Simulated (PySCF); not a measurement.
All values below come from B3LYP-D3(BJ)/def2-TZVP // PBE-D3(BJ)/def2-SVP (PySCF 2.14.0). All species are isolated molecules in the gas phase. One relaxed conformer stands for a flexible species; it need not be the lowest. B3LYP has the VWN-RPA correlation part, as in Gaussian. 

Reference species: [Au(H2O)(H)] (neutral, multiplicity 1).

```json
{
  "mean_distance_from_the_central_atom_to_its_bonded_neighbours": "1.913 Å",
  "charge on the central atom (Mulliken)": "-0.09 e"
}
```

Changed species: [Au(CNH)(OH)] (L = CNH, X = OH; the reference has L = H2O, X = H).

Predict the effect on the mean distance from the central atom to its bonded neighbours and charge on the central atom (Mulliken).

the mean distance from the central atom to its bonded neighbours increases by 0.013 Å, to 1.926 Å; the charge on the central atom (Mulliken) goes up by 0.40 e, to 0.31 e.
